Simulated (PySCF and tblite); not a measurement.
Computed ¹H and ¹³C shifts (ppm) of 4 molecules with 7 carbons each, averaged over conformers at 298.15 K: GIAO wB97X-D/pcSseg-1 (IEF-PCM, chloroform) on GFN2-xTB geometries, unscaled, against TMS (¹H), TMS (¹³C) at the same level; H on other atoms than carbon is left out (PySCF, tblite).

P. ¹H: 7.96 (2H), 7.78 (2H), 7.65 (1H), 4.12 (2H) ¹³C: 152.9 (1C), 136.1 (2C), 134.7 (2C), 134.0 (1C), 52.0 (1C)
Q. ¹H: 8.87 (2H), 7.52 (2H), 2.72 (2H), 1.26 (3H) ¹³C: 164.9 (1C), 157.9 (2C), 130.6 (2C), 34.2 (1C), 22.4 (1C)
R. ¹H: 8.65 (2H), 8.12 (1H), 7.98 (2H) ¹³C: 175.0 (1C), 143.0 (1C), 139.5 (2C), 136.0 (2C), 134.3 (1C)
S. ¹H: 1.38 (2H), 1.36 (2H), 1.16 (2H), 1.02 (3H), 0.66 (1H), 0.45 (2H), 0.04 (2H) ¹³C: 37.9 (1C), 36.2 (1C), 26.6 (1C), 16.7 (1C), 14.1 (1C), 6.4 (2C)

The molecules:
1. C7H6O2, SMILES O=C(O)c1ccccc1
2. C7H9N, SMILES CCc1ccncc1
3. C7H9N, SMILES NCc1ccccc1
4. C7H14, SMILES CCCCC1CC1

(1) Which spectrum belongs to which molecule?

Unscaled shifts at such levels can be off by 15 ppm or more for ¹³C and 0.8 ppm for ¹H.

For scale, the study of O=C(O)c1ccccc1 took 62 s on 1 thread of Arm Neoverse V1, shared host (rough), launched as `OMP_NUM_THREADS=1 python ens_run.py task.json out`.

Answers

(1) P is 3; Q is 2; R is 1; S is 4.

Assigned:
1. [O:1]=[C:2]([OH:3])[c:4]1[cH:5][cH:6][cH:7][cH:8][cH:9]1: ¹³C: 175.0 (C2), 143.0 (C7), 139.5 (C5/C9), 136.0 (C6/C8), 134.3 (C4) ppm.
2. [CH3:1][CH2:2][c:3]1[cH:4][cH:5][n:6][cH:7][cH:8]1: ¹³C: 164.9 (C3), 157.9 (C5/C7), 130.6 (C4/C8), 34.2 (C2), 22.4 (C1) ppm.
3. [NH2:1][CH2:2][c:3]1[cH:4][cH:5][cH:6][cH:7][cH:8]1: ¹³C: 152.9 (C3), 136.1 (C5/C7), 134.7 (C4/C8), 134.0 (C6), 52.0 (C2) ppm.
4. [CH3:1][CH2:2][CH2:3][CH2:4][CH:5]1[CH2:6][CH2:7]1: ¹³C: 37.9 (C4), 36.2 (C3), 26.6 (C2), 16.7 (C1), 14.1 (C5), 6.4 (C6/C7) ppm.
